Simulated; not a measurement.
Reactions of `CBC(F)Cl`.

Computed with an electronic-structure code on PBE0-D4/def2-TZVP structures; ΔE is electronic, products minus reactants. CBS: MP2 limit from def2 TZ/QZ plus the TZ coupled-cluster correction, frozen cores. This one scheme is used for every species. Functionals use def2-TZVPP. For Se outer-core shells are correlated without core-valence functions, which leaves a few kJ/mol of doubt a bond. Scalar relativity is left out up to krypton. One conformer a species, not always the lowest. Close contacts that the SMILES don't draw, and that count in the energies: Cl···B 2.39 Å in `CBC(F)Cl`; Cl···B 2.15 Å in `BC(F)Cl`; S···B 2.17 Å in `CBC(F)S`.

| reaction | r2SCAN-D4 (kcal/mol) | B2PLYP (kcal/mol) | MP2/CBS(def2) (kcal/mol) | ωB97X-V (kcal/mol) | CCSD(T)/CBS(def2) (kcal/mol) |
| --- | --- | --- | --- | --- | --- |
| `CBC(F)Cl` + `BO` → `OBC(F)Cl` + `BC` | 2.2 | 1.4 | 2.0 | 1.0 | 1.5 |
| `CBC(F)Cl` + H₂O → `CBC(O)F` + HCl | 4.5 | 2.9 | 6.3 | 2.1 | 4.5 |
| `CBC(F)Cl` + `O[SiH2][SiH3]` → `CO[SiH2][SiH3]` + `BC(F)Cl` | 24.8 | 24.1 | 26.0 | 23.8 | 25.1 |
| `CBC(F)Cl` + `OC=[Se]` → `CBOC=[Se]` + `FCCl` | -24.9 | -27.5 | -27.5 | -26.8 | -27.4 |
| `CBC(F)Cl` + HCl → `CBCl` + `FCCl` | -20.7 | -22.5 | -22.1 | -21.8 | -21.3 |
| `CBC(F)Cl` + H₂S → `CBC(F)S` + HCl | -3.9 | -2.5 | -4.9 | -2.6 | -3.7 |
| `CBC(F)Cl` + `OC(F)(F)Cl` → `CBC(O)(F)F` + `FC(Cl)Cl` | 6.7 | 5.2 | 5.8 | 5.4 | 5.3 |
| `CBC(F)Cl` + `F[CH2][AlH2]` → `CB[CH](F)[AlH2]` + `FCCl` | -7.0 | -3.4 | -5.9 | -4.3 | -5.5 |
| `CBC(F)Cl` + H₂ → `FCCl` + `BC` | 1.6 | -2.2 | 0.3 | -1.6 | -0.8 |
| `CBC(F)Cl` + `BNC` → `BN(C)BC` + `FCCl` | -17.3 | -19.5 | -20.8 | -19.4 | -20.1 |

Largest T1 diagnostic: 0.017, for `CBOC=[Se]`.

Wall times of runs on species here (2 to 14 atoms): PBE0-D4/def2-TZVPP single point (24 runs), 0.05 to 3.6 s each; PBE0-D4/def2-TZVP vibrational analysis (17 runs), 0.15 s to 2.9 min each. They ran on 2 to 4 threads of various AMD EPYC, Arm Neoverse and Intel Xeon processors (where recorded). Some hosts were shared, and the program was a development build.
